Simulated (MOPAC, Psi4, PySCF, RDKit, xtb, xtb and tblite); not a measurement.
Two geometries of C5H16SSi2, SMILES CS[SiH2][SiH2]C(C)(C)C, relaxed at GFN2-xTB with one dihedral held; other torsions can differ between them too.

Structure A

```
24

C     -4.3517    -0.5150    -0.4243
S     -3.6029    -1.1146     1.1233
Si    -1.4971    -1.2002     0.6648
Si    -0.9868    -0.0274    -1.2630
C      0.9155     0.1388    -1.4379
C      1.2529     0.7952    -2.7750
C      1.4729     1.0029    -0.3073
C      1.5731    -1.2394    -1.3824
H     -5.4228    -0.4848    -0.2527
H     -4.1271    -1.1991    -1.2361
H     -3.9841     0.4799    -0.6529
H     -1.2001    -2.6338     0.5687
H     -0.8955    -0.7300     1.9114
H     -1.4948    -0.7007    -2.4725
H     -1.5486     1.3346    -1.3163
H      2.3315     0.9079    -2.8860
H      0.8889     0.1934    -3.6048
H      0.8010     1.7821    -2.8475
H      1.0341     1.9986    -0.3286
H      1.2669     0.5574     0.6646
H      2.5533     1.1098    -0.4064
H      2.6521    -1.1521    -1.5119
H      1.3869    -1.7239    -0.4249
H      1.1919    -1.8837    -2.1724
```

Structure B

```
24

C      4.3770    -1.3455    -0.4173
S      3.5047    -1.5968     1.1595
Si     1.4777    -1.0545     0.6355
Si     0.1144    -2.8862     1.0009
C     -1.7208    -2.3959     0.7166
C     -2.6160    -3.6159     0.9220
C     -1.9150    -1.8733    -0.7065
C     -2.1342    -1.3075     1.7065
H      5.4135    -1.6136    -0.2420
H      3.9505    -1.9904    -1.1788
H      4.3079    -0.3036    -0.7127
H      1.2210     0.1706     1.3966
H      1.5991    -0.6195    -0.7594
H      0.2331    -3.4281     2.3633
H      0.4155    -4.0053     0.0886
H     -3.6632    -3.3554     0.7673
H     -2.5105    -4.0070     1.9314
H     -2.3577    -4.4078     0.2226
H     -1.6319    -2.6276    -1.4381
H     -1.3130    -0.9825    -0.8812
H     -2.9596    -1.6135    -0.8788
H     -3.1816    -1.0402     1.5646
H     -1.5361    -0.4075     1.5713
H     -2.0112    -1.6499     2.7320
```

Task: Which is lower in energy at the level PBE0-D3(BJ)/def2-SVP // GFN2-xTB (Psi4), and by how much?

Result: A is lower, by 0.68 kcal/mol (dihedral C1–S2–Si3–Si4: 15° in A, 120° in B).

E(B) − E(A) in kcal/mol at the other levels, on the same two geometries: GFN2-xTB (xtb and tblite) 0.33; MMFF94 // GFN2-xTB (RDKit) -2.00; PBE0/def2-SVP // GFN2-xTB (Psi4) 0.21; PBE/def2-SVP // GFN2-xTB (Psi4) 0.21; PBE-D3(BJ)/def2-SVP // GFN2-xTB (Psi4) 0.70; UFF // GFN2-xTB (RDKit) -0.85; PM3, restricted, heats of formation // GFN2-xTB (MOPAC) 0.27; PM7, restricted, heats of formation // GFN2-xTB (MOPAC) -1.66; GFN1-xTB // GFN2-xTB (xtb) 1.63; restricted B3LYP/6-31G*, spherical d, density fitting // GFN2-xTB (PySCF) -0.02; restricted B3LYP/6-311+G**, spherical d, density fitting // GFN2-xTB (PySCF) -0.14; restricted MP2 (frozen core)/3-21G // GFN2-xTB (PySCF) 0.54; restricted B3LYP/3-21G, density fitting // GFN2-xTB (PySCF) 0.18.
